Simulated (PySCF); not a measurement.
In2(mu-NH2)2(Me)4 (C4H16In2N2), SMILES [CH3][In]([CH3])[NH2].[CH3][In]([CH3])[NH2] (of the two monomers; the molecule is their bridged dimer), neutral, multiplicity 1.

Geometry optimised at B3LYP-D3(BJ)/def2-SVP. The isomer is the one that the SMILES or the coordinates give; other isomers of the formula were not compared. The def2 effective core potentials stand for the cores of In; spin–orbit coupling is left out. Other conformers were not sampled.

Computed with r2SCAN/def2-SVP (PySCF).

Symmetry labels are those of the subgroup Cs that the program uses (full group Cs).

Computed valence orbital energies around the gap with their symmetry:
| orbital | symmetry | energy (eV) |
|---|---|---|
| HOMO−7 | A" | -9.31 |
| HOMO−6 | A' | -9.31 |
| HOMO−5 | A' | -7.86 |
| HOMO−4 | A' | -7.29 |
| HOMO−3 | A" | -6.78 |
| HOMO−2 | A' | -6.03 |
| HOMO−1 | A" | -6.03 |
| HOMO | A" | -5.80 |
| LUMO | A' | -0.04 |
| LUMO+1 | A' | -0.01 |
| LUMO+2 | A" | 0.67 |
| LUMO+3 | A' | 1.22 |
